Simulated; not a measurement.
Program: an electronic-structure code.

input.yaml

```yaml
crystal:
  periodic: [false, false, false]
  atoms:
    - { symbol: C, position_ang: [-1.212787, 1.005303, -1.123513] }
    - { symbol: S, position_ang: [-0.7589, -0.751034, -1.300298] }
    - { symbol: Si, position_ang: [1.054671, -0.815501, -0.143469] }
    - { symbol: B, position_ang: [0.666871, -0.45942, 1.815823] }
    - { symbol: Cl, position_ang: [-0.46027, -1.500862, 2.645512] }
    - { symbol: H, position_ang: [-2.070891, 1.1731, -1.788524] }
    - { symbol: H, position_ang: [-1.5178, 1.248625, -0.095515] }
    - { symbol: H, position_ang: [-0.393764, 1.668724, -1.436539] }
    - { symbol: H, position_ang: [2.060002, 0.145633, -0.702249] }
    - { symbol: H, position_ang: [1.559408, -2.211921, -0.319982] }
    - { symbol: H, position_ang: [1.138959, 0.440453, 2.469354] }
basis:
  gaussian: { orbitals: def2-SVP }
hamiltonian:
  xc: pbe0
neb:
  order_check: false
  images: 7
  f_tol: 0.05
  max_iterations: 8
  initial_path: idpp
  optimiser: fire
  climbing: true
  final_atoms:
    - { symbol: C, position_ang: [-1.212787, 1.005303, -1.123513] }
    - { symbol: S, position_ang: [-0.7589, -0.751034, -1.300298] }
    - { symbol: Si, position_ang: [1.054671, -0.815501, -0.143469] }
    - { symbol: B, position_ang: [0.666871, -0.45942, 1.815823] }
    - { symbol: Cl, position_ang: [-0.46027, -1.500862, 2.645512] }
    - { symbol: H, position_ang: [-2.070891, 1.1731, -1.788524] }
    - { symbol: H, position_ang: [-1.5178, 1.248625, -0.095515] }
    - { symbol: H, position_ang: [-0.393764, 1.668724, -1.436539] }
    - { symbol: H, position_ang: [2.060002, 0.145633, -0.702249] }
    - { symbol: H, position_ang: [1.559408, -2.211921, -0.319982] }
    - { symbol: H, position_ang: [1.138959, 0.440453, 2.469354] }
```

Run as:

```bash
$ dft run input.yaml --threads 2 --pin off --max-ram 3072MiB --backend cpu --events-out ev --progress --plain --runs-dir out
```

Problem. Does this input run?

Solution. The input was rejected before any iteration.

```
Error: invalid value for `neb.final_atoms`: is identical to crystal.atoms — the two endpoints must differ for a path to exist
```

Cost: the PBE0/def2-SVP path search behind this (11 atoms in its input) lasted 0.02 s of wall time on 2 threads of Arm Neoverse V1. The host was shared, so the time is rough. The program was a development build.
